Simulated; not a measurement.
Species: F4+. Configuration: [He] 2s2 2p1. All-electron calculation, scalar-relativistic Kohn-Sham, BLYP, spin-polarised, spherical densities, point nucleus; open shells are filled with parallel spins first. Program: a radial shooting solver on a logarithmic mesh with Libxc functionals.

Radial electron density D(r) = 4 pi r^2 rho(r):

```
   r/bohr * D(r) (the largest magnitude, 9.79, reaches the edge; | marks zero)
 0.008303 | *
  0.00914 | *
  0.01006 |  *
  0.01116 |  *
  0.01229 |   *
  0.01363 |    *
  0.01501 |     *
  0.01665 |      *
  0.01833 |       *
  0.02018 |        *
  0.02239 |          *
  0.02465 |            *
  0.02735 |              *
   0.0301 |                *
  0.03314 |                   *
  0.03677 |                      *
  0.04047 |                         *
  0.04491 |                            *
  0.04943 |                                *
  0.05441 |                                   *
  0.06038 |                                       *
  0.06646 |                                           *
  0.07375 |                                              *
  0.08118 |                                                 *
  0.09007 |                                                    *
  0.09915 |                                                     *
   0.1091 |                                                      *
   0.1211 |                                                      *
   0.1333 |                                                    *
   0.1479 |                                                  *
   0.1628 |                                               *
   0.1792 |                                          *
   0.1989 |                                     *
   0.2189 |                                *
   0.2429 |                           *
   0.2674 |                      *
   0.2967 |                   *
   0.3266 |                *
   0.3595 |               *
   0.3989 |               *
   0.4391 |                *
   0.4872 |                 *
   0.5363 |                   *
   0.5903 |                    *
    0.655 |                     *
    0.721 |                    *
      0.8 |                   *
   0.8806 |                 *
   0.9694 |              *
    1.076 |          *
    1.184 |       *
    1.314 |     *
    1.446 |   *
    1.605 | *
    1.766 |*
    1.944 |*
    2.157 *
    2.375 *
    2.635 *
      2.9 *
```

D(r) has 2 maxima, at r = 0.113, 0.660 bohr, and minima at 0.383 bohr, inside which lie 2.15 electrons.

Timing: the calculation behind this took 0.07 s of wall time on one thread (processor not recorded).
